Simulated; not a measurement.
Gas-phase reaction R1 + R2 → P1, each structure at its B3LYP-D3(BJ)/def2-TZVP stationary point, reached from a drawn start (curvature not checked).
P1, ClH9O4 (SMILES O.O.O.[Cl-].[OH3+]) (charge 0, multiplicity 1, Z-matrix in Å and degrees):
```
O
H 1 1.0278
H 1 1.0311 2 104.61
H 1 1.0363 2 103.52 3 -108.77
O 4 1.5165 1 164.55 2 62.50
H 5 0.9631 4 120.31 1 -124.06
H 5 0.9956 6 106.89 4 -112.89
O 3 1.5269 1 164.09 2 -66.48
H 8 0.9623 3 124.39 1 133.51
H 8 0.9963 9 107.55 3 116.16
O 2 1.5378 1 163.32 3 72.29
H 11 0.9623 2 124.47 1 -140.14
H 11 0.9980 12 107.51 2 -115.40
Cl 13 2.0555 11 159.59 12 135.34
```
R1, ClH7O3 (SMILES Cl.O.O.O) (charge 0, multiplicity 1):
```xyz
11

Cl     2.51576     0.11285     0.09091
H      1.48111     1.01226     0.07326
O      0.24811     1.91461     0.06477
H     -0.53972     1.30901     0.09452
H      0.17394     2.43390    -0.74323
O     -1.68001     0.07087     0.10381
H     -1.14637    -0.75608     0.05891
H     -2.24782    -0.01148     0.87628
O      0.08672    -1.99795     0.02497
H      0.93519    -1.52364     0.10393
H      0.17309    -2.56455    -0.74852
```
R2, H2O (SMILES O) (charge 0, multiplicity 1, Z-matrix in Å and degrees):
```
O
H 1 0.9627
H 1 0.9627 2 105.24
```

P less R. No zero-point or thermal terms. One arrangement of each flexible species, with no search for the lowest. No counterpoise correction.

Cores are frozen in the correlated methods.

Codes used: the program with Gaussian orbitals. Each number belongs to the level named beside it.

Total energies in hartree:

```json
[
 {"structure": "P1", "PBE/def2-TZVPPD": "-766.228356", "B3LYP/def2-TZVPPD": "-766.767291", "CCSD(T)/aug-cc-pV(D+d)Z": "-765.430044"},
 {"structure": "R1", "PBE/def2-TZVPPD": "-689.823916", "B3LYP/def2-TZVPPD": "-690.282174", "CCSD(T)/aug-cc-pV(D+d)Z": "-689.140352"},
 {"structure": "R2", "PBE/def2-TZVPPD": "-76.383563", "B3LYP/def2-TZVPPD": "-76.469448", "CCSD(T)/aug-cc-pV(D+d)Z": "-76.273845"}
]
```

Work out the reaction energy at each level in kcal/mol (1 hartree = 627.50947 kcal/mol), and say how far PBE/def2-TZVPPD lies from CCSD(T)/aug-cc-pV(D+d)Z.


- PBE/def2-TZVPPD: (-766.228356) − (-689.823916) − (-76.383563) = -0.020877 hartree = -13.10 kcal/mol
- B3LYP/def2-TZVPPD: (-766.767291) − (-690.282174) − (-76.469448) = -0.015669 hartree = -9.83 kcal/mol
- CCSD(T)/aug-cc-pV(D+d)Z: (-765.430044) − (-689.140352) − (-76.273845) = -0.015847 hartree = -9.94 kcal/mol
PBE/def2-TZVPPD less CCSD(T)/aug-cc-pV(D+d)Z: -3.16 kcal/mol. CCSD(T)/aug-cc-pV(D+d)Z is the level counted from, the highest shown, and no exact or measured value.
